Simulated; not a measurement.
Species: the chlorine ion Cl6+. Configuration: [Ne] 3s1. Method: non-relativistic Kohn-Sham, r2SCAN, spin-polarised, spherical densities, point nucleus; open shells are filled with parallel spins first; meta-GGA in the generalised Kohn-Sham scheme; computed with a radial shooting solver on a logarithmic mesh with Libxc functionals.

Local quantities along the radius. ELF = 1/(1 + alpha^2) is the electron localisation function; alpha = (tau - tau_W)/tau_unif compares the Pauli kinetic energy density with that of the uniform gas (summed over spins); -r V(r) is the screened charge that the Kohn-Sham potential of spin up presents (atomic units); r v_xc is r times the local exchange-correlation potential of spin up (hartree bohr, multiplicative part alone); s = |grad rho|/(2 (3 pi^2)^(1/3) rho^(4/3)) is the reduced gradient.

r (bohr)    ELF     alpha  -r V(r)     r v_xc       s
0.005263  1.000   0.01117    16.80    -0.1168  0.3947
0.006637  1.000   0.01190    16.74    -0.1375  0.4007
0.008303  1.000   0.01284    16.66    -0.1618  0.4082
0.01047   1.000   0.01419    16.57    -0.1920  0.4181
0.01321   1.000   0.01610    16.45    -0.2280  0.4309
0.01652   1.000   0.01878    16.30    -0.2686  0.4468
0.02083   0.999   0.02295    16.11    -0.3168  0.4681
0.02628   0.999   0.02959    15.87    -0.3708  0.4962
0.03314   0.998   0.04079    15.58    -0.4295  0.5333
0.04146   0.996   0.06021    15.24    -0.4887  0.5806
0.05228   0.990   0.09955    14.83    -0.5512  0.6447
0.06593   0.967    0.1849    14.36    -0.6168  0.7261
0.08315   0.871    0.3846    13.82    -0.6747  0.8159
0.104     0.597    0.8213    13.08    -0.5701  0.8680
0.1312    0.290     1.564    12.29    -0.5175  0.7759
0.1654    0.235     1.803    11.61    -0.6503  0.5002
0.2086    0.425     1.162    10.82    -0.7508  0.3051
0.261     0.701    0.6535    10.09    -0.9282  0.3162
0.3292    0.840    0.4363    9.244    -0.9834  0.4369
0.4151    0.871    0.3853    8.524     -1.029  0.6241
0.5194    0.821    0.4664    7.944    -0.9918  0.8956
0.655     0.538    0.9270    7.080    -0.4951   1.308
0.826     0.144     2.436    6.939    -0.5855   1.591
1.042     0.271     1.642    7.013    -0.8179   1.187
1.303     0.889    0.3533    6.718    -0.6291   1.274
1.644     0.995   0.07141    6.676    -0.6484   2.224
2.073     1.000   0.01707    6.459    -0.4538   4.514
2.614     1.000  0.005063    6.007  -0.006104   10.91
3.27      1.000  0.002019    5.126     0.8741   32.30

On this mesh the ELF has minima near r = 0.15, 0.92 bohr, which separate the shells, and maxima near 0.42 (0.87).

Self-consistent cycle (total energy in hartree, residual of the potential): 1: -446.142518, 9e+00; 2: -448.014691, 6e+00; 3: -449.341182, 3e-01; 4: -449.345049, 9e-02; 5: -449.345724, 1e-02; 6: -449.345733, 4e-03; 7: -449.345736, 3e-04; 8: -449.345736, 2e-05; 9: -449.345736, 1e-05; 10: -449.345736, 6e-07.

Run time: the calculation behind this took 0.11 s of wall time on one thread of Arm Neoverse N1. The host was shared with other jobs.
